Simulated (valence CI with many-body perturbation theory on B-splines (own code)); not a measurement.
# Rf32+: what the settings do

Computed by relativistic CI+MBPT: four valence electrons over a frozen Dirac-Fock core [Xe] 4f14, radial functions for each j: 6 s, 6 p, 5 d, 5 f, 1 g, with the one-electron correlation potential Σ1, the two-electron term Σ2, the three-electron term Σ3, Breit, model QED; selected CI, second order for the rest, scaled by the run's own slope (own B-spline code, finite nucleus).

No measured spectrum was set against this ion. As an estimate, large intervals hold to a few tenths of a per cent, small ones and those within an open d or f shell to about a per cent. Only levels of the ground parity were solved; by the run's estimate the other parity begins above the list, which can be wrong where configurations are misplaced.

The reference run has the lowest level (5d3/2^4) J=0 and an ionisation energy of 1037.12 eV. Its largest variational space holds 8270 state functions.

Levels are named by their leading jj configuration (3d3/2^4 stands for four electrons in 3d with j = 3/2), which in mixed levels can hold well under half, so a name can repeat and another be missing. Letters in brackets count levels of one name in rising energy.

Changed runs:
A. factor on the speed of light 1 → 10; QED terms on → off
B. shift of the energy in Σ1 (hartree) 0 → -21.6
C. size limit of the variational space 10000 → 1500; scale of Σ2 1 → 0.8; second order for the rest on → off
D. correlating orbitals by l 3 3 3 3 1 → 0 0 0 0 0 (bad on purpose)

Excitation energies of the reference run in cm⁻¹, and shifts in cm⁻¹:

| Level | Reference | B | C | D |
| --- | --- | --- | --- | --- |
| (5d3/2^3 5d5/2) J=1 | 177746 | -14800 | +46 | -488 |
| (5d3/2^3 5d5/2) J=4 | 207850 | -14797 | +807 | +405 |
| (5d3/2^3 5d5/2) J=2 | 212931 | -15184 | +622 | +521 |
| (5d3/2^3 5d5/2) J=3 | 220027 | -15036 | +757 | +694 |
| (5d3/2^2 5d5/2^2) J=2 [a] | 376273 | -29175 | +86 | -168 |
| (5d3/2^2 5d5/2^2) J=0 [a] | 376559 | -29497 | -409 | -563 |
| (5d3/2^2 5d5/2^2) J=4 [a] | 385154 | -29621 | +350 | -127 |
| (5d3/2^2 5d5/2^2) J=3 [a] | 387305 | -29610 | +383 | -48 |
| (5d3/2^2 5d5/2^2) J=5 | 398552 | -29510 | +577 | +408 |
| (5d3/2^2 5d5/2^2) J=1 | 407358 | -29701 | +239 | +620 |
| (5d3/2^2 5d5/2^2) J=6 | 407598 | -29552 | +681 | +697 |
| (5d3/2^2 5d5/2^2) J=3 [b] | 414628 | -29400 | +682 | +943 |
| Ionisation energy (eV) | 1037.12 | -2.68 | -0.36 | -0.11 |

Run A ends with another lowest level, (5d3/2^2 5d5/2^2) J=0, and an ionisation energy of 1026.02 eV.

Run times: 5 timed runs behind this took 38 to 57 s of wall time each (median 53 s), on one thread of Arm Neoverse V1. The hosts were shared, so the times are rough.
